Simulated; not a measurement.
Program: an electronic-structure code.

Input:

```yaml
crystal:
  periodic: [false, false, false]
  atoms:
    - { symbol: C, position_ang: [-1.621396, -0.299947, 0.670525] }
    - { symbol: S, position_ang: [-0.337736, -1.525943, 1.137256] }
    - { symbol: B, position_ang: [1.109365, -0.885431, 0.282726] }
    - { symbol: F, position_ang: [2.237477, -1.58725, 0.436542] }
    - { symbol: Si, position_ang: [1.10321, 0.757828, -0.83386] }
    - { symbol: H, position_ang: [-1.789548, -0.277389, -0.42302] }
    - { symbol: H, position_ang: [-1.356279, 0.720918, 1.005227] }
    - { symbol: H, position_ang: [-2.567714, -0.592225, 1.161881] }
    - { symbol: H, position_ang: [0.727038, 1.936861, -0.063857] }
    - { symbol: H, position_ang: [2.408947, 1.028318, -1.418459] }
    - { symbol: H, position_ang: [0.152035, 0.667161, -1.934361] }
basis:
  gaussian: { orbitals: STO-3G }
hamiltonian:
  xc: pbe
  dispersion: d4
md:
  timestep: -0.5
  n_steps: 25
  ensemble: nvt_langevin
  temperature: 300.0
  initial_velocities: maxwell_boltzmann
  seed: 977097
  friction: 0.005
scf:
  lower_state_search: "off"
```

Launched with:

```bash
$ dft run input.yaml --threads 1 --pin off --max-ram 2048MiB --backend cpu --events-out ev --progress --plain --runs-dir out
```

Task: What happens when this is run?

Result: The program refused the input.

```
Error: invalid value for `md.timestep`: must be finite and > 0; got -0.5 fs
```

Run time: the PBE-D4/STO-3G dynamics run behind this (11 atoms in its input) lasted 0.01 s of wall time on one thread of Arm Neoverse V2. The host was shared, and the program was a development build.
